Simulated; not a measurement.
AlAsClH₅Si (`[AlH2][SiH](Cl)[AsH2]`). Charge 0, multiplicity 1.

Z-matrix (Å, degrees):
```
Si
Cl 1 2.080
As 1 2.371 2 112.1
Al 1 2.457 2 110.1 3 123.9
H 1 1.490 2 105.9 3 -113.5
H 3 1.522 1 92.4 2 53.6
H 3 1.521 1 92.4 2 -39.1
H 4 1.588 1 119.2 2 161.1
H 4 1.585 1 120.0 2 -21.0
```

Task: What are the harmonic wavenumbers in cm⁻¹ at PBE0-D4/def2-TZVP (finite differences of forces, unscaled)? (Best estimate.)

Result: the program gave: 44, 71, 111, 127, 147, 305, 381, 429, 502, 523, 572, 597, 718, 776, 778, 984, 1915, 1935, 2190, 2211, 2223.

Task: Is this a minimum?

Result: Yes, all 21 modes are real.

Task: Give the ideal-gas thermochemistry at 298.15 K and 1 bar (rigid rotor, harmonic oscillator; point group C1, symmetry number 1).

Result: Zero-point energy 104.9 kJ/mol; H(298) − E = 130.0 kJ/mol; entropy 399.0 J/(mol·K), of which translation 172.9, rotation 123.5, vibration 102.5; G(298) − E = 11.1 kJ/mol. Modes under 100 cm⁻¹ are hindered rotations or soft bends, so the harmonic entropy is rough.

Task: And at 400, 500, 600, 800 and 1000 K?

Result: 
```json
{"T (K)": "400", "H − E (kJ/mol)": "143.4", "S (J/mol/K)": "437.5", "G − E (kJ/mol)": "-31.6"}
{"T (K)": "500", "H − E (kJ/mol)": "157.8", "S (J/mol/K)": "469.6", "G − E (kJ/mol)": "-77.0"}
{"T (K)": "600", "H − E (kJ/mol)": "173.2", "S (J/mol/K)": "497.7", "G − E (kJ/mol)": "-125.4"}
{"T (K)": "800", "H − E (kJ/mol)": "206.3", "S (J/mol/K)": "545.2", "G − E (kJ/mol)": "-229.8"}
{"T (K)": "1000", "H − E (kJ/mol)": "241.6", "S (J/mol/K)": "584.5", "G − E (kJ/mol)": "-342.9"}
```

Wall times of runs on this molecule (9 atoms): PBE0-D4/def2-TZVP relaxation, 58 s; PBE0-D4/def2-TZVP vibrational analysis, 2.2 min. They ran on 4 threads of AMD EPYC 7B13. The hosts were shared with other jobs. The program was a development build.
